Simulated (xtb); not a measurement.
Here is a job for xtb.
```
$ xtb mol.xyz --gfn 1 --uhf 1 --etemp 1000 --json

# file mol.xyz
22

C      3.36064233     1.13411996     0.15655927
O      2.62953146     0.11588340     0.78942330
C      2.22133277    -0.94172670    -0.09804301
C      1.25314828    -0.53894923    -1.14089440
O      0.00129196    -0.06426956    -0.88193957
C     -0.48688719    -0.17092261     0.43625535
C     -1.86297788     0.48259182     0.49499214
O     -2.83009356    -0.44972084     0.07609765
C     -4.12156186     0.09347466     0.00147380
H      4.26124644     0.73273269    -0.32464664
H      3.64877088     1.83563462     0.93738071
H      2.75890333     1.65451577    -0.59736372
H      3.10977918    -1.36258816    -0.58736420
H      1.80054811    -1.68820087     0.58400122
H      1.56855606    -0.28421466    -2.13716396
H      0.20109800     0.32322106     1.13334684
H     -0.59097708    -1.22575139     0.72067255
H     -1.87143081     1.36632226    -0.15998179
H     -2.07479961     0.80865985     1.52579531
H     -4.45427923     0.46529645     0.97939490
H     -4.16687391     0.91790725    -0.72102446
H     -4.77855904    -0.71020645    -0.32375694
```

Question: What does this run give for the partial charges in atom order, dipole moment, total energy (a free energy at this electronic temperature)?

Answer: 
```yaml
partial_charges_in_atom_order: C1 0.17, O2 -0.47, C3 0.17, C4 0.11, O5 -0.39, C6 0.19, C7 0.19, O8 -0.46, C9 0.17, H10 0.01, H11 0.03, H12 0.01, H13 0.02, H14 0.04, H15 0.03, H16 0.03, H17 0.04, H18 0.03, H19 0.01, H20 0.01, H21 0.01, H22 0.03
dipole_moment: 1.62 D
total energy (a free energy at this electronic temperature): -33.7141 Eh
```
